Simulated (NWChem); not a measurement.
|  | SMILES | formula | geometry optimised at |
|---|---|---|---|
| A | [Te](O)[SiH3] | SiH4TeO | PBE0/def2-SVP |
| B | [OH][Cd][SiH3] | CdSiH4O | PBE0/def2-SVP |
| C | [OH][Al]([F])[Br] | AlHOBrF | PBE0/def2-SVP |
| D | [OH][In]([F])[Br] | InHOBrF | PBE0/def2-SVP |

### Question
Rank by static isotropic polarisability, lowest first, as NWChem gives it at B3LYP/def2-SVPD; def2 core potentials past Kr. Flexible species stand in one conformer each, which need not be the lowest.

### Answer
C (47.5 bohr³), D (60.4 bohr³), B (70.6 bohr³), A (78.2 bohr³)
